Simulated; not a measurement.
Reaction (ligand exchange at a B–F bond): `CCOB(F)Cl` + HCl → `CCOB(Cl)Cl` + H–F

Computed with an electronic-structure code on PBE0-D4/def2-TZVP structures; ΔE is electronic, products minus reactants. CBS: MP2 limit from def2 TZ/QZ plus the TZ coupled-cluster correction, frozen cores. This one scheme is used for every species. Functionals use def2-TZVPP. Each species was taken in one conformer, which may not be the lowest.

`CCOB(F)Cl`:

Cartesian coordinates in Å:
```
C 0.004 1.268 0.687
C -0.106 -0.233 0.781
O -0.759 -0.766 -0.368
B -0.142 -1.183 -1.473
F -0.875 -1.629 -2.476
Cl 1.612 -1.180 -1.680
H -0.981 1.720 0.556
H 0.637 1.560 -0.154
H 0.448 1.666 1.602
H 0.880 -0.693 0.890
H -0.719 -0.529 1.634
```

HCl:

Z-matrix (Å, degrees):
```
Cl
H 1 1.279
```

`CCOB(Cl)Cl`:

Cartesian coordinates in Å:
```
C -0.018 -1.399 -0.430
C 0.053 0.050 -0.842
O -0.686 0.868 0.064
B -0.184 1.455 1.146
Cl 1.515 1.333 1.605
Cl -1.263 2.395 2.159
H 0.495 -2.020 -1.169
H -1.056 -1.731 -0.362
H 0.463 -1.552 0.538
H -0.408 0.204 -1.820
H 1.088 0.397 -0.889
```

H–F:

Z-matrix (Å, degrees):
```
F
H 1 0.920
```

(1) Is it downhill or uphill in electronic energy at CCSD(T)/CBS, and by how much? (Best estimate.)

(2) What do these levels give: B2PLYP, revPBE, PBE0, CAM-B3LYP, MP2/def2-TZVPP, MP2/CBS(def2)? (Estimate.)

Largest T1 diagnostic among the species: 0.011.

Results:

(1) The calculation gave: Uphill: ΔE = +12.8 kcal/mol.

(2) The program gave: B2PLYP 14.8, revPBE 13.2, PBE0 13.7, CAM-B3LYP 16.8, MP2/def2-TZVPP 11.9, MP2/CBS(def2) 10.7 kcal/mol.

The D4 term adds −1.4 kcal/mol with B3LYP and −0.8 kcal/mol with PBE0; it sums over pairs of atoms, weighted by their polarisabilities, and B3LYP, whose exchange is more repulsive, gets the larger term. At CCSD(T), def2-SVP lies +3.6 kcal/mol from the extrapolated value and def2-TZVPP +1.2 kcal/mol.

B3LYP here is the variant with VWN-RPA as its local correlation; programs differ in this.

Wall-clock times of runs on species here (2 to 11 atoms): PBE0-D4/def2-TZVP vibrational analysis (3 runs), 1.2 s to 2.6 min each on 2 to 4 threads; PBE0-D4/def2-TZVPP single point (4 runs), 0.15 to 39 s each on 2 to 4 threads; PBE0-D4/def2-TZVP relaxation (4 runs), 0.65 to 92 s each on 2 to 4 threads, plus one NVIDIA H100 GPU for one of the runs; CCSD(T)/def2-TZVPP single point (4 runs), 0.25 s to 3.5 min each on 2 to 4 threads, plus one NVIDIA H100 GPU for one of the runs. The processor was AMD EPYC 7B13 (where recorded). Some hosts and some GPUs were shared, so the times are rough. The program was a development build.
